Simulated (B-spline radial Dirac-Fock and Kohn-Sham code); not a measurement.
**How the binding energies of Rf⁶⁰⁺ add up**

System: the Rf⁶⁰⁺ ion, 1s2 2s2 2p6 3s2 3p6 3d10 4s2 4p6 4d8 (predicted ground configuration); nuclear rms radius 5.9532 fm (A = 267).

Level of theory: Dirac-Fock energy differences between relaxed states, corrected for Breit and QED terms; a radial finite-basis atomic code. Electron correlation is not included. Energies are counted from the vacuum level. Subshells whose hole state is unreliable or did not converge are left out.

All terms are in eV, carry their sign (relaxation lowers the binding energy) and add up to the binding energy; ⟨r⟩ is the mean radius of the orbital in the initial state.

| subshell | −ε (Koopmans) | relaxation | Gaunt | retardation | self-energy | vacuum polarisation | binding energy | ⟨r⟩ (bohr) |
| --- | --- | --- | --- | --- | --- | --- | --- | --- |
| K (1s) | 161436.1 | -80.55 | -827.90 | 81.04 | -575.02 | 175.13 | 160208.8 | 0.011 |
| L1 (2s) | 34584.0 | -33.85 | -110.95 | 9.36 | -103.29 | 31.14 | 34376.4 | 0.046 |
| L2 (2p1/2) | 33593.2 | -40.60 | -182.51 | 15.27 | -16.66 | 5.84 | 33374.5 | 0.037 |
| L3 (2p3/2) | 26392.5 | -31.76 | -107.71 | 27.38 | -9.67 | -0.83 | 26269.9 | 0.049 |
| M1 (3s) | 11556.0 | -9.94 | -25.14 | 2.33 | -24.70 | 7.59 | 11506.2 | 0.120 |
| M2 (3p1/2) | 11106.8 | -11.35 | -39.54 | 2.68 | -4.73 | 1.60 | 11055.4 | 0.112 |
| M3 (3p3/2) | 9343.6 | -8.53 | -23.36 | 6.11 | -2.88 | -0.26 | 9314.7 | 0.132 |
| N1 (4s) | 5240.5 | -1.74 | -8.26 | 0.90 | -7.95 | 2.45 | 5225.9 | 0.246 |
| N2 (4p1/2) | 5029.0 | -1.95 | -12.53 | 0.95 | -1.50 | 0.53 | 5014.5 | 0.241 |
| N3 (4p3/2) | 4453.4 | -1.43 | -7.36 | 2.10 | -0.96 | -0.09 | 4445.7 | 0.272 |
| N4,5 (4d) | 4076.1 | -1.57 | -4.46 | 0.73 | 0.22 | -0.09 | 4071.0 | 0.267 |

For the deepest level, K (1s), the Breit terms make up -0.466 % of the binding energy, QED -0.250 % and orbital relaxation -0.050 %.

Spin-orbit splittings: 2p 7104.6 eV, 3p 1740.8 eV, 4p 568.8 eV.

Going to the tabulated ground configuration of the next ion removes an electron from N4,5 (4d), computed at 4071.0 eV. NIST lists 4025 ± 10 eV as the ionisation energy of this species (theoretical), -45.95 eV from the computed value. Where a p, d or f shell is open in either ion the computed value averages over both j values and all terms, while the table refers to the lowest levels; that difference holds spin-orbit splitting (largest in heavy or highly charged ions), term energies where several electrons share open shells, and correlation, and it can reach 10 % or more.
